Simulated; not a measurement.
A set of 12 reactions (redistribution), with CCSD(T)/CBS values in kJ/mol:

| reaction | ΔE |
| --- | --- |
| `[CH3][AlH][SiH2][AlH2]` + `C[Se]BF` → `[CH3][AlH][SiH2]F` + `C[Se][BH][AlH2]` | 41.3 |
| `[NH2][Mo]([OH])(=[S])=[S]` + `[F][Sn][Br]` → `[OH][Mo]([F])(=[S])=[S]` + `[NH2][Sn][Br]` | 20.4 |
| `[F][Sn]([F])([F])[Cl]` + `[OH][Mg][O][SiH3]` → `[F][Sn]([F])([F])[O][SiH3]` + `[OH][Mg][Cl]` | -0.4 |
| `CCB(O)OC` + `C[SiH2]Br` → `CCB(O)Br` + `CO[SiH2]C` | 59.6 |
| `BO[SiH2]C#C` + `[CH3][GeH3]` → `C#C[SiH2][GeH3]` + `BOC` | 148.9 |
| `O=[CH][SnH3]` + `[SiH3]CO[SiH2]Cl` → `Cl[SiH2][O][SnH3]` + `O=CC[SiH3]` | -175.9 |
| `CB(O)SCO` + `C=C(N)[SiH3]` → `C=C(N)B(C)O` + `OCS[SiH3]` | -2.8 |
| `BCCO` + `CB[S][GeH3]` → `BSBC` + `OC[CH2][GeH3]` | -16.4 |
| `O[SiH2]S` + `O=CNC(F)[SiH3]` → `O=CN[SiH2]O` + `FC([SiH3])S` | -8.5 |
| `F[SiH2]C[SiH2]F` + `O[SiH](O)C[SiH](O)Cl` → `F[SiH2]C[SiH2]Cl` + `O[SiH](O)C[SiH](O)F` | -7.6 |
| `F[SiH2][CH2][GeH3]` + `BNCS` → `SC[NH][GeH3]` + `BC[SiH2]F` | 123.7 |
| `BO[SiH2]C#C` + `O[SiH]([SiH3])CCl` → `C#C[SiH2]CCl` + `BO[SiH](O)[SiH3]` | -7.4 |

Calculated with an electronic-structure code (gas phase, PBE0-D4/def2-TZVP geometries, no zero-point term in ΔE). CCSD(T)/CBS adds triple-zeta CCSD(T) − MP2 to the extrapolated MP2 energy (def2 sets, frozen cores). Functionals use def2-TZVPP. B3LYP here is the variant with VWN-RPA as its local correlation; programs differ in this. Elements past krypton have def2 core potentials. For Br, Ge, Mg, Mo, Se, Sn outer-core shells are correlated without core-valence functions, which leaves a few kJ/mol of doubt a bond. Scalar relativity is left out up to krypton. Each species was taken in one conformer, which may not be the lowest.

Give the mean, mean absolute and largest difference (level minus CCSD(T)/CBS, kJ/mol) for: PBE-D4, r2SCAN-D4, PBE0-D4, B3LYP-D4, B2PLYP, PBE, r2SCAN, MP2/def2-TZVPP, SCS-MP2/def2-TZVPP, CCSD/def2-TZVPP, CCSD(T)/def2-TZVPP, HF/def2-QZVPP, MP2/def2-QZVPP, CCSD/CBS(def2). (Estimate.)

Computed: 
| level | mean | mean absolute | largest |
| --- | --- | --- | --- |
| PBE-D4 | 2.2 | 8.3 | -29.4 |
| r2SCAN-D4 | 1.2 | 5.0 | 12.6 |
| PBE0-D4 | 2.0 | 6.1 | -19.6 |
| B3LYP-D4 | 1.7 | 4.0 | 14.9 |
| B2PLYP | 1.3 | 2.7 | 8.2 |
| PBE | 2.7 | 9.0 | -29.2 |
| r2SCAN | 1.2 | 5.1 | 12.8 |
| MP2/def2-TZVPP | 0.4 | 2.4 | 9.4 |
| SCS-MP2/def2-TZVPP | 0.0 | 1.9 | 7.9 |
| CCSD/def2-TZVPP | 0.5 | 2.0 | 4.4 |
| CCSD(T)/def2-TZVPP | 0.3 | 2.4 | -5.9 |
| HF/def2-QZVPP | 0.3 | 6.5 | 14.7 |
| MP2/def2-QZVPP | 0.2 | 2.5 | 10.8 |
| CCSD/CBS(def2) | 0.1 | 1.2 | 2.7 |

The largest T1 diagnostic in the set is 0.025, for `[OH][Mo]([F])(=[S])=[S]` (customary mark 0.02).

CCSD(T)/CBS is a level of theory with its own doubt, and the functionals carry their triple-zeta basis error, so these figures describe this set and don't rank the functionals.

Wall times of runs on species here (3 to 15 atoms): PBE-D4/def2-TZVPP single point (47 runs), 0.6 to 11 s each on 2 to 8 threads, plus one NVIDIA H100 GPU for 4 of the runs; B3LYP-D4/def2-TZVPP single point (47 runs), 0.85 to 14 s each on 2 to 8 threads, plus one NVIDIA H100 GPU for 4 of the runs; r2SCAN-D4/def2-TZVPP single point (47 runs), 1.4 to 9.5 s each on 2 to 8 threads, plus one NVIDIA H100 GPU for 4 of the runs; MP2/def2-QZVPP single point (45 runs), 5 to 41 s each on 2 to 8 threads, plus one NVIDIA H100 GPU for 4 of the runs; PBE0-D4/def2-TZVP relaxation (47 runs), 6 s to 3.7 min each on 2 to 8 threads, plus one NVIDIA H100 GPU for 4 of the runs; PBE0-D4/def2-TZVP vibrational analysis (30 runs), 8.5 s to 3 min each on 2 to 8 threads. They ran on various AMD EPYC, Arm Neoverse and Intel Xeon processors (where recorded). Some hosts and some GPUs were shared, and the program was a development build.
